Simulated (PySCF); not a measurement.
Isomers of C7H12O, one GFN2-xTB conformer each. Single-point energies are computed at PBE0/pcSseg-1 (PySCF, gas phase, no added dispersion term), electronic only.

| SMILES | GFN2-xTB relative energy (kcal/mol) |
| --- | --- |
| C=C1CCC(O)CC1 | 0.0 |
| CC(=O)C(C)=C(C)C | 8.9 |
| C/C=C/C=C/OCC | 22.4 |

Conformers: `[CH2:1]=[C:2]1[CH2:3][CH2:4][CH:5]([OH:6])[CH2:7][CH2:8]1` with C4–C5–O6–H 62°, C1–C2–C3–C4 122°, C2–C3–C4–C5 56°, C3–C4–C5–O6 178°, C4–C5–C7–C8 58°; `[CH3:1][C:2](=[O:3])[C:4]([CH3:5])=[C:6]([CH3:7])[CH3:8]` with C1–C2–C4–C5 25°; `[CH3:1]/[CH:2]=[CH:3]/[CH:4]=[CH:5]/[O:6][CH2:7][CH3:8]` with C2–C3–C4–C5 180°, C4–C5–O6–C7 0°, C5–O6–C7–C8 180°.

**Question.** What does PBE0/pcSseg-1 give for the same structures?

**Answer.** 
```json
{"SMILES": "C=C1CCC(O)CC1", "PBE0/pcSseg-1 E (Eh)": "-348.72387", "PBE0/pcSseg-1 (kcal/mol)": "0.0", "GFN2-xTB (kcal/mol)": "0.0", "point group": "Cs"}
{"SMILES": "CC(=O)C(C)=C(C)C", "PBE0/pcSseg-1 E (Eh)": "-348.72047", "PBE0/pcSseg-1 (kcal/mol)": "2.1", "GFN2-xTB (kcal/mol)": "8.9", "point group": "C1"}
{"SMILES": "C/C=C/C=C/OCC", "PBE0/pcSseg-1 E (Eh)": "-348.69172", "PBE0/pcSseg-1 (kcal/mol)": "20.2", "GFN2-xTB (kcal/mol)": "22.4", "point group": "Cs"}
```

Both levels put the same isomer lowest; measured from each level's own lowest isomer, the values differ by up to 6.8 kcal/mol (CC(=O)C(C)=C(C)C: 8.9 against 2.1). As drawn, the lowest has an O–H bond, which the highest lacks. Neighbours under 2.5 kcal/mol apart (C=C1CCC(O)CC1 and CC(=O)C(C)=C(C)C) can change places with a better method, another conformer or zero-point energy.

**Question.** Which frontier levels, dipoles and rotational constants go with these structures?

**Answer.** 
| SMILES | HOMO (eV, PBE0/pcSseg-1) | LUMO (eV) | dipole (D) | A, B, C (MHz) |
| --- | --- | --- | --- | --- |
| C=C1CCC(O)CC1 | -7.23 | 0.37 | 1.19 | 4000, 1491, 1212 |
| CC(=O)C(C)=C(C)C | -6.82 | -1.05 | 3.08 | 2957, 1642, 1117 |
| C/C=C/C=C/OCC | -5.75 | 0.00 | 1.11 | 9601, 624.5, 592.9 |

Timing: 3 timed runs behind this (PBE0/pcSseg-1 NMR shielding; inputs of 20 atoms) took 26 to 84 s of wall time each, on one thread of various AMD EPYC, Arm Neoverse and Intel Xeon processors. The hosts were shared, so the times are rough.
